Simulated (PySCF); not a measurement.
CH8FNOSi2, SMILES C[Si@H](N)[Si@@H](O)F. Atoms are numbered in the order given.

```xyz
14

C     -1.2019     0.8364     1.8020
Si    -1.2039     0.3063    -0.0102
N     -1.8860    -1.2494    -0.3906
Si     1.0201     0.0940    -0.6970
O      1.9313     1.1339     0.2291
F      1.4482    -1.4559    -0.3519
H     -0.6887     0.0876     2.4267
H     -2.2248     0.9688     2.1914
H     -0.6613     1.7914     1.9100
H     -1.9326     1.3410    -0.8056
H     -2.8765    -1.4361    -0.2643
H     -1.3326    -2.0769    -0.1857
H      1.3463     0.2635    -2.1442
H      2.8718     1.2174     0.0291
```

The structure is a stationary point at B3LYP-D3(BJ)/def2-SVP. The structure was generated by enumeration; whether it is a known compound was not checked. One conformer was computed; it need not be the lowest.

Level of theory: r2SCAN/def2-TZVP run with PySCF.

ESP charges are fitted to the potential on shells at 1.4 to 2.0 van der Waals radii. Atomic charges (e):

```tsv
atom	IAO	Mulliken	meta-Löwdin	ESP fit
C1	-0.75	-0.46	-0.62	-0.84
Si2	0.77	0.33	0.64	0.80
N3	-0.86	(withheld)	-0.74	-1.13
Si4	1.12	0.61	1.01	0.41
O5	-0.79	(withheld)	-0.75	-0.67
F6	-0.55	(withheld)	-0.52	-0.25
H7	0.16	0.13	0.13	0.22
H8	0.15	0.12	0.13	0.20
H9	0.17	0.13	0.14	0.21
H10	-0.14	(withheld)	-0.11	-0.16
H11	0.27	0.23	0.24	0.43
H12	0.27	0.25	0.24	0.40
H13	-0.17	(withheld)	-0.13	-0.10
H14	0.37	0.32	0.35	0.47
```

Fill in the missing entries. (The exact figures need the calculation; the answer reports its results.)


- N3, Mulliken: -0.65
- O5, Mulliken: -0.54
- F6, Mulliken: -0.35
- H10, Mulliken: -0.05
- H13, Mulliken: -0.07

Computed Mayer and Wiberg (Löwdin basis) orders of the bonds:
```json
[
 {"bond": "C1–Si2", "Mayer": "0.93", "Wiberg": "1.22"},
 {"bond": "Si2–N3", "Mayer": "1.14", "Wiberg": "1.51"},
 {"bond": "Si2–Si4", "Mayer": "0.93", "Wiberg": "0.98"},
 {"bond": "Si4–O5", "Mayer": "1.20", "Wiberg": "1.70"},
 {"bond": "Si4–F6", "Mayer": "1.03", "Wiberg": "1.65"},
 {"bond": "C1–H7", "Mayer": "0.95", "Wiberg": "0.90"},
 {"bond": "C1–H8", "Mayer": "0.95", "Wiberg": "0.90"},
 {"bond": "C1–H9", "Mayer": "0.94", "Wiberg": "0.90"},
 {"bond": "Si2–H10", "Mayer": "0.94", "Wiberg": "0.89"},
 {"bond": "N3–H11", "Mayer": "0.92", "Wiberg": "0.96"},
 {"bond": "N3–H12", "Mayer": "0.91", "Wiberg": "0.95"},
 {"bond": "Si4–H13", "Mayer": "0.91", "Wiberg": "0.92"},
 {"bond": "O5–H14", "Mayer": "0.88", "Wiberg": "1.02"}
]
```
